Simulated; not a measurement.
Trial structure: [WF5(OH)]+ (intended: bonds 5 F–W, 1 H–O, 1 O–W), bond W1-F2 stretched by 0.5 A.

```xyz
8

W     -0.1009     0.2168    -0.0469
F     -1.0960     2.2856    -0.4926
F      1.3047     1.1541     0.7335
F      0.7423     0.3467    -1.7013
F     -1.0071     0.2220     1.5794
F     -1.5725    -0.5879    -0.8545
O      0.6697    -1.3869     0.3027
H      1.0598    -2.2505     0.4796
```
Charge +1, spin multiplicity 2.

Where does a relaxation with PBE0/def2-TZVP with def2 ECPs, unrestricted take it?

After 9 energy evaluations the energy has fallen by 0.98 eV and the intended bonds are there by the distance criterion, but the stretched bond does not spring back: W1–F2 ends at 2.40 Å, against 1.81 Å for the other four, so this fluorine is only loosely held. The end point (C2v): minimum.

Final geometry:
```xyz
8

W     -0.0207     0.0451    -0.0094
F     -1.0376     2.1669    -0.4696
F      1.2125     1.1741     0.6884
F      0.5860     0.5418    -1.6425
F     -1.0479     0.4255     1.4335
F     -1.5445    -0.4776    -0.8385
O      0.7228    -1.5068     0.3269
H      1.1294    -2.3689     0.5111
```

Another start of this set ends 1.07 eV lower at this level (same bonds; that end against this one: F–W 1.78/1.80/1.81 against 1.81/2.40 Å; O–W 2.23 against 1.75 Å; sorted bond angles differing by up to 58°, perhaps another electronic state; Cs). At the end point <S²> = 0.75. Spin–orbit coupling is left out, which matters for heavy atoms. The multiplicity was held at 2; other spin states were not compared, and one may lie lower. Bonds are judged by distance (1.2 times the sum of covalent radii, 1.32 for bridging hydrogen, 1.5 where pieces are held stiffly; atoms across a flat four-ring of two O, N, S or halogen bridges, and doubly bridged s-block atoms, are not joined).
